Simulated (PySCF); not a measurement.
Someone meant to run B3LYP/6-31G*, IEF-PCM(water) (PySCF) on C2H6Mg (SMILES [CH3][Mg][CH3]), singlet, geometry from GFN2-xTB (such geometries of metal compounds can be far from the true shape).

The PySCF input:
```python
from pyscf import gto, scf, dft, solvent

mol = gto.Mole()
mol.atom = '''
    Mg    0.431615   -0.023392    0.518941
    C     1.178185    0.225366   -1.455734
    H     1.822531   -0.586221   -1.797527
    H     1.710859    1.163436   -1.619942
    H     0.285946    0.232467   -2.087339
    C    -1.654605   -0.199509    0.884403
    H    -2.013018   -1.088277    0.358809
    H    -2.137504    0.668088    0.427392
    H    -1.989672   -0.263929    1.919297
'''
mol.basis = '6-31g*'
mol.charge = 0
mol.spin = 0
mol.verbose = 4
mol.build()

mf = dft.RKS(mol)
mf.xc = 'b3lyp'
mf = mf.PCM()
mf.with_solvent.method = 'IEF-PCM'
mf.with_solvent.eps = 1.78
mf.kernel()
```

What the program printed (banner, timings and long lists left out):

```
PySCF version 2.14.0

[INPUT] verbose = 4
[INPUT] num. atoms = 9
[INPUT] num. electrons = 30
[INPUT] charge = 0
[INPUT] spin (= nelec alpha-beta = 2S) = 0
[INPUT] symmetry False subgroup None
[INPUT] Mole.unit = angstrom
[INPUT] Symbol           X                Y                Z      unit          X                Y                Z       unit  Magmom
[...]
nuclear repulsion = 80.020141851703
number of shells = 32
number of NR pGTOs = 129
number of NR cGTOs = 58
basis = 6-31g*
ecp = {}

******** <class 'pyscf.solvent._attach_solvent.PCMRKS'> ********
method = PCMRKS
initial guess = minao
damping factor = 0
level_shift factor = 0
DIIS = <class 'pyscf.scf.diis.CDIIS'>
diis_start_cycle = 1
diis_space = 8
diis_damp = 0
SCF conv_tol = 1e-09
SCF conv_tol_grad = None
SCF max_cycles = 50
direct_scf = True
direct_scf_tol = 1e-13
XC library pyscf.dft.libxc version 7.1.2
    S. Lehtola, C. Steigemann, M. J. T. Oliveira, and M. A. L. Marques,  SoftwareX 7, 1–5 (2018)
XC functionals = b3lyp
    P. J. Stephens, F. J. Devlin, C. F. Chabalowski, and M. J. Frisch,  J. Phys. Chem. 98, 11623 (1994)
radial grids:
    Treutler-Ahlrichs [JCP 102, 346 (1995); DOI:10.1063/1.469408] (M4) radial grids

becke partition: Becke, JCP 88, 2547 (1988); DOI:10.1063/1.454033
pruning grids: <function nwchem_prune>
grids dens level: 3
symmetrized grids: False
atomic radii adjust function: <function treutler_atomic_radii_adjust>
small_rho_cutoff = 0
******** <class 'pyscf.solvent.pcm.PCM'> (In testing) ********

WARN: PCM is an experimental feature. It is still in testing.
Features and APIs may be changed in the future.

lebedev_order = 29 (302 grids per sphere)
eps = 1.78
frozen = False
Set gradient conv threshold to 3.16228e-05
Initial guess from minao.
tot grids = 105664
PCM E_diel = -0.00046537260510376
Solvent Energy = -0.00046537260510376
init E= -279.693338762019
[...]
PCM E_diel = -0.00994531675774434
Solvent Energy = -0.00994531675774434
cycle= 1 E= -279.753275099415  delta_E= -0.0599  |g|= 0.646  |ddm|= 2.35
[...]
PCM E_diel = -0.00121632987368543
Solvent Energy = -0.00121632987368543
cycle= 2 E= -279.616124858865  delta_E= 0.137  |g|= 0.905  |ddm|= 1.43
[...]
PCM E_diel = -0.00556516401056436
Solvent Energy = -0.00556516401056436
cycle= 3 E= -279.874900860787  delta_E= -0.259  |g|= 0.0276  |ddm|= 0.887
[...]
PCM E_diel = -0.00513954905639261
Solvent Energy = -0.00513954905639261
cycle= 4 E= -279.875218832475  delta_E= -0.000318  |g|= 0.00607  |ddm|= 0.0482
[...]
PCM E_diel = -0.0051608536529937
Solvent Energy = -0.0051608536529937
cycle= 5 E= -279.875229244867  delta_E= -1.04e-05  |g|= 0.00219  |ddm|= 0.00853
[...]
PCM E_diel = -0.00516490808336047
Solvent Energy = -0.00516490808336047
cycle= 6 E= -279.87523029434  delta_E= -1.05e-06  |g|= 0.00111  |ddm|= 0.00286
[...]
PCM E_diel = -0.00516636366005416
Solvent Energy = -0.00516636366005416
cycle= 7 E= -279.875230657667  delta_E= -3.63e-07  |g|= 4.05e-05  |ddm|= 0.00103
[...]
PCM E_diel = -0.00516612987945377
Solvent Energy = -0.00516612987945377
cycle= 8 E= -279.875230658292  delta_E= -6.25e-10  |g|= 4.4e-06  |ddm|= 6.92e-05
[...]
PCM E_diel = -0.00516624225762917
Solvent Energy = -0.00516624225762917
Extra cycle  E= -279.875230658298  delta_E= -6.03e-12  |g|= 3.3e-06  |ddm|= 1.55e-05
converged SCF energy = -279.875230658298
```

Task: Diagnose this run.

Result: The optical dielectric constant of water was typed for the static one. The run ends without an error, but with the wrong result: -279.87523 Eh against -279.88583 Eh for the correct input (6.65 kcal/mol). Mend: 78.3553.
```diff
 mf.with_solvent.method = 'IEF-PCM'
-mf.with_solvent.eps = 1.78
+mf.with_solvent.eps = 78.3553
 mf.kernel()
```
